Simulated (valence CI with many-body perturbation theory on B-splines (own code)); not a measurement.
## Forbidden lines of No70+

Computed by valence CI with perturbative core correlation (CI+MBPT): four valence electrons over a frozen Dirac-Fock core [Ar] 3d10, a basis of 11 s, 11 p, 9 d, 7 f, 5 g, 2 h, 1 i functions for each j, with the one-electron correlation potential Σ1 (screened to all orders), the two-electron term Σ2, the three-electron term Σ3, Breit, model QED; selected single and double excitations, second order for the rest (own B-spline code, finite nucleus).

The last digits are not significant, and no measured levels were compared; by estimate large intervals hold to a few tenths of a per cent, small ones and those within an open d or f shell to about a per cent.

Lines 1 to 14 of 14 in falling wavelength, among levels below 13891 × 10³ cm⁻¹, chosen from the decays that carry over 1 % of a level's rate. Wavelengths and rates use the calculated energies. Electric multipoles are in the length gauge, E1 and E2 with the static RPA response of the core. Weak lines are less certain than strong ones. Lines between different terms over intervals too small for the method are left out, as are lines whose strength nearly cancels.

Levels are named by their leading jj configuration (3d3/2^4 stands for four electrons in 3d with j = 3/2), which in mixed levels can hold well under half, so a name can repeat and another be missing. Letters in brackets count levels of one name in rising energy.

| λ vac (nm) | Upper | Lower | Type | A (s⁻¹) | Branch % |
| --- | --- | --- | --- | --- | --- |
| 2.396 | (4s 4p1/2 4p3/2 4d5/2) J=4 [a] | (4s 4p1/2^2 4d5/2) J=3 | M1 | 7.36e+08 | 1.2 |
| 2.304 | (4s^2 4p3/2 4d5/2) J=4 | (4s^2 4p1/2 4d5/2) J=3 | M1 | 7.17e+08 | 29.4 |
| 2.304 | (4s^2 4p3/2 4d5/2) J=4 | (4s^2 4p1/2 4d5/2) J=3 | E2 | 5.94e+07 | 2.4 |
| 2.296 | (4s^2 4p3/2 4d5/2) J=4 | (4s^2 4p1/2 4d5/2) J=2 | E2 | 1.07e+08 | 4.4 |
| 2.269 | (4s^2 4p1/2 4p3/2) J=1 | (4s^2 4p1/2^2) J=0 | M1 | 9.36e+08 | 100.0 |
| 2.248 | (4s^2 4p3/2^2) J=2 | (4s^2 4p1/2 4p3/2) J=2 | M1 | 7.15e+08 | 10.1 |
| 2.248 | (4s^2 4p3/2^2) J=2 | (4s^2 4p1/2 4p3/2) J=2 | E2 | 2.60e+08 | 3.7 |
| 2.243 | (4s^2 4p1/2 4p3/2) J=2 | (4s^2 4p1/2^2) J=0 | E2 | 1.50e+08 | 100.0 |
| 2.222 | (4s^2 4p3/2^2) J=2 | (4s^2 4p1/2 4p3/2) J=1 | M1 | 7.20e+08 | 10.2 |
| 2.222 | (4s^2 4p3/2^2) J=2 | (4s^2 4p1/2 4p3/2) J=1 | E2 | 1.13e+08 | 1.6 |
| 2.190 | (4s^2 4p3/2^2) J=0 | (4s^2 4p1/2 4p3/2) J=2 | E2 | 4.21e+08 | 10.0 |
| 2.166 | (4s^2 4p3/2^2) J=0 | (4s^2 4p1/2 4p3/2) J=1 | M1 | 1.54e+09 | 36.7 |
| 1.264 | (4s 4p1/2 4p3/2 4d3/2) J=4 | (4s^2 4p1/2 4p3/2) J=2 | E2 | 2.26e+09 | 1.9 |
| 1.253 | (4s 4p1/2^2 4d3/2) J=2 | (4s^2 4p1/2^2) J=0 | E2 | 2.64e+09 | 1.6 |

The calculation behind this took 3 min on one thread of Intel Xeon 6975P-C (Granite Rapids). The host was shared with other jobs.
